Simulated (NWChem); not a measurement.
```json
[
 {"": "A", "SMILES": "F[SiH]1N=CC=N1", "formula": "C2H3FN2Si", "geometry optimised at": "B3LYP/6-31G* (spherical d)"},
 {"": "B", "SMILES": "N#C/N=C\\[SiH2]F", "formula": "C2H3FN2Si", "geometry optimised at": "B3LYP/6-31G* (spherical d)"},
 {"": "C", "SMILES": "F[Si@@H]1C=NC=N1", "formula": "C2H3FN2Si", "geometry optimised at": "B3LYP/6-31G* (spherical d)"},
 {"": "D", "SMILES": "O1[SiH](OC1)Cl", "formula": "CH3ClO2Si", "geometry optimised at": "B3LYP/6-31G* (spherical d)"}
]
```

Problem. Rank by dipole moment, lowest first, as NWChem gives it at TPSSh/def2-TZVP. Flexible species stand in one conformer each, which need not be the lowest.

Solution. D (0.96 D), C (1.67 D), A (2.46 D), B (3.09 D)
